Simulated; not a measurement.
Consider the redistribution: `BOB[SiH2][AlH2]` + `CB[SiH3]` → `CB[SiH2][AlH2]` + `BOB[SiH3]`.

Isolated molecules relaxed with PBE0-D4/def2-TZVP; ΔE leaves out vibrations. CBS: MP2 limit from def2 TZ/QZ plus the TZ coupled-cluster correction, frozen cores. DFT in def2-TZVPP. Each species was taken in one conformer, which may not be the lowest.

| level | ΔE (kcal/mol) |
| --- | --- |
| BHLYP-D4 | 0.6 |
| CCSD/CBS(def2) | -0.1 |

Q: What does CCSD(T)/CBS give? (Best estimate.)

A: Computed: 0.0 kcal/mol. The listed levels differ from it by 0.6, -0.1 kcal/mol.

Largest T1 diagnostic among the species: 0.017.

From r2SCAN to r2SCAN0 (25 % exact exchange), in def2-TZVPP and without D4, ΔE moves by −1.0 kcal/mol. At CCSD(T), def2-SVP lies +0.9 kcal/mol from the extrapolated value and def2-TZVPP −0.4 kcal/mol. Leaving LDA and LC-ωPBE aside and taking each functional with its dispersion term where it has one, the values, not all of them listed here, spread over 2.9 kcal/mol, from PBE-QIDH to BLYP-D4. LDA lies +1.1 kcal/mol from PBE without D4.

CCSD(T)/CBS has its own doubt, a few kJ/mol and more with outer-core shells, so smaller differences from it don't rank the levels.

Wall-clock times of runs on species here (10 to 12 atoms): BLYP-D4/def2-TZVPP single point (4 runs), 1.6 to 4 s each; PBE0-D4/def2-TZVP vibrational analysis (4 runs), 1.8 to 4.4 min each. They ran on 2 to 4 threads of Arm Neoverse V1 (where recorded). Some hosts were shared with other jobs. The program was a development build.
